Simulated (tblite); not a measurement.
Species: C₅H₉BO₂.
SMILES with atom numbers: `[CH2:1]1[CH2:2][O:3][B:4]([CH:5]2[CH2:6][CH2:7]2)[O:8]1` (hydrogens: H9, H10 on C1; H11, H12 on C2; H13 on C5; H14, H15 on C6; H16, H17 on C7)

Computed with GFN2-xTB (tblite), gas phase: L-BFGS steps from a force-field or distance-geometry start until the largest atomic force falls under 0.01 eV/Å.

Step 0: E = -670.8846 eV
```
atom  x, y, z in Å  |  force x, y, z in eV/Å
C1      2.2287    0.2477    0.6219    0.854   0.225   0.511
C2      2.0623   -0.3513   -0.7917    1.390  -0.730  -0.200
O3      0.8700   -1.0685   -0.8181   -1.091   0.998   1.621
B4      0.1760   -0.4920    0.3191    1.496   1.560  -0.373
C5     -1.0751    0.4544    0.0620   -0.875  -1.199  -0.014
C6     -2.2229   -0.1962   -0.7105   -0.174   0.480   0.710
C7     -2.3512    0.0725    0.7780   -0.578   0.089  -0.269
O8      1.1061   -0.1092    1.3836   -1.167  -0.449  -2.007
H9      2.2987    1.3569    0.5687   -0.056  -0.453   0.091
H10     3.1325   -0.1423    1.1189   -0.138   0.139  -0.069
H11     2.9044   -1.0531   -0.9973   -0.360   0.337  -0.094
H12     2.0577    0.4395   -1.5561   -0.100  -0.157   0.062
H13    -0.9460    1.5413   -0.1374    0.268  -1.046   0.338
H14    -2.8060    0.4997   -1.3416    0.429  -0.988   0.133
H15    -2.1096   -1.2644   -0.9572   -0.175   1.011  -0.350
H16    -3.0215    0.9240    1.0390    0.534  -1.129   0.198
H17    -2.3110   -0.8470    1.4088   -0.256   1.312  -0.289
```

Step 1: E = -671.2115 eV
```
atom  x, y, z in Å  |  force x, y, z in eV/Å
C1      2.2409    0.2509    0.6292    0.336  -0.137   0.001
C2      2.0822   -0.3617   -0.7946    0.331  -0.115   0.136
O3      0.8545   -1.0542   -0.7950   -0.176   0.918   0.817
B4      0.1973   -0.4697    0.3138    0.461   1.300  -0.389
C5     -1.0876    0.4372    0.0618   -0.240  -0.600   0.139
C6     -2.2254   -0.1893   -0.7004   -0.309  -0.045   0.207
C7     -2.3595    0.0737    0.7741   -0.405  -0.094  -0.051
O8      1.0895   -0.1156    1.3549   -0.381   0.048  -1.244
H9      2.2979    1.3504    0.5700   -0.013  -0.228   0.109
H10     3.1305   -0.1403    1.1179    0.133   0.009   0.208
H11     2.8992   -1.0483   -0.9986    0.105  -0.179  -0.221
H12     2.0562    0.4372   -1.5552   -0.029  -0.277   0.110
H13    -0.9422    1.5263   -0.1326    0.218  -1.054   0.325
H14    -2.7999    0.4856   -1.3397    0.235  -0.662  -0.035
H15    -2.1121   -1.2499   -0.9622   -0.180   0.824  -0.307
H16    -3.0139    0.9079    1.0419    0.187  -0.634   0.288
H17    -2.3147   -0.8283    1.4047   -0.272   0.926  -0.092
```

Q: Estimate the geometry and energy of step 2. (The exact step hangs on the optimiser's Hessian estimate; all steps are aligned on step 1, rigid shifts and turns removed.)

A: E = -671.4266 eV, largest force 1.286 eV/Å
```
atom  x, y, z in Å  |  force x, y, z in eV/Å
C1      2.2555    0.2480    0.6320    0.058  -0.244  -0.276
C2      2.0994   -0.3690   -0.7916   -0.150   0.197   0.206
O3      0.8434   -1.0215   -0.7620    0.575   0.361  -0.663
B4      0.2190   -0.4225    0.3002   -0.997   0.680  -0.444
C5     -1.0994    0.4129    0.0659   -0.043  -0.136   0.246
C6     -2.2356   -0.1882   -0.6904   -0.222  -0.155   0.032
C7     -2.3746    0.0714    0.7712    0.026  -0.095  -0.226
O8      1.0719   -0.1165    1.3070    0.710   0.804   0.447
H9      2.2972    1.3412    0.5737    0.083  -0.037   0.097
H10     3.1337   -0.1393    1.1237    0.271  -0.116   0.403
H11     2.9005   -1.0519   -1.0057    0.289  -0.473  -0.258
H12     2.0548    0.4281   -1.5516    0.079  -0.244   0.070
H13    -0.9343    1.4893   -0.1210    0.152  -0.650   0.234
H14    -2.7906    0.4606   -1.3400   -0.101  -0.114  -0.335
H15    -2.1184   -1.2199   -0.9733   -0.135   0.044  -0.344
H16    -3.0055    0.8830    1.0515   -0.341   0.159   0.410
H17    -2.3242   -0.7936    1.4004   -0.255   0.018   0.403
```

The energy changes by -0.2151 eV. The first-order estimate −F·Δx gives -0.4009 eV and the mean of the old and new forces, exact on a quadratic surface, -0.2079 eV. The step makes an angle of 7° with the force vector and moves no atom by more than 0.054 Å.

What follows is the cost of the whole relaxation. On one thread, Intel Xeon at 2.50 GHz (x86_64), shared host with 64 logical CPUs at a one-minute load of 63, this took 2.0 s wall.
